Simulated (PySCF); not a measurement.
The multiplicity was assumed; other spin states weren't computed. def2 core potentials replace the inner electrons of Sn.

B3LYP has the VWN-RPA correlation part, as in Gaussian. Excitations are Tamm–Dancoff values on a coarser integration grid. The basis has no diffuse functions, so Rydberg states are missing or too high.

Sn2O4 started as a ring (charge 0, multiplicity 1)

Level of theory: B3LYP-D3(BJ)/def2-SVP // PBE0-D3(BJ)/def2-SVP (PySCF).

```json
{
  "HOMO": "-8.10 eV",
  "dipole_moment": "0.00 D",
  "LUMO": "-3.99 eV",
  "HOMO–LUMO gap": "4.11 eV",
  "S1 excitation (TDA)": "2.83 eV",
  "S1 oscillator strength": "0.000",
  "T1 excitation (TDA)": "2.27 eV",
  "S1–T1 gap (TDA)": "0.56 eV",
  "total_energy": "-729.3099 Ha",
  "cost": "roughly 4 core-minutes"
}
```

Bonds (Å): Sn1–Sn2 2.990, Sn1–O3 2.005, Sn1–O4 2.005, Sn1–O5 1.831, Sn2–O3 2.005, Sn2–O4 2.005, Sn2–O6 1.831. Bond angles (°): Sn2–Sn1–O3 41.8, Sn2–Sn1–O4 41.8, Sn2–Sn1–O5 180.0, O3–Sn1–O4 83.5, O3–Sn1–O5 138.2, O4–Sn1–O5 138.2, Sn1–Sn2–O3 41.8, Sn1–Sn2–O4 41.8, Sn1–Sn2–O6 180.0, O3–Sn2–O4 83.5, O3–Sn2–O6 138.2, O4–Sn2–O6 138.2, Sn1–O3–Sn2 96.5, Sn1–O4–Sn2 96.5.
Charge 0, spin multiplicity 1.
